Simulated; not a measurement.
Fm98+, 2 electrons, occupied as [He] (the NIST ground configuration).

All-electron calculation, scalar-relativistic Kohn-Sham, LDA (Slater exchange, VWN5 correlation), spin-polarised, spherical densities, finite nucleus; Fermi nuclear charge, rms radius 5.89 fm (estimated from 0.836 A^(1/3) + 0.57 fm). Program: a radial shooting solver on a logarithmic mesh with Libxc functionals.

Energy parts (hartree):
part                       energy
total                 -11754.1000
kinetic                16951.9715
electron-nucleus      -28796.9232
Hartree                  161.8365
exchange-correlation     -70.9847

Orbitals (lengths in bohr, moments of r in powers of bohr; <r^-3> diverges for s and p1/2):
orbital,occ.,eigenvalue (hartree),<1/r>,<r^4>,<r^-3>
1s,2,-5807.914,144.1,1.212e-07,-
2s,0,-1496.759,35.48,0.00001366,-
2p,0,-1303.709,28.20,0.00001262,76820

The highest occupied level is 1s at -158041 eV. For comparison, the ionisation energy in NIST's Atomic Spectra Database is 158171 eV (theoretical). In exact Kohn-Sham theory the highest level is minus the ionisation energy, but local and semilocal functionals leave it too shallow, through self-interaction and a potential that decays too fast; potentials with the right tail come closer.

Beside tabulated values, note that scalar-relativistic runs lack spin-orbit coupling.

Run time: the run behind this took 0.04 s on one thread (processor not recorded).
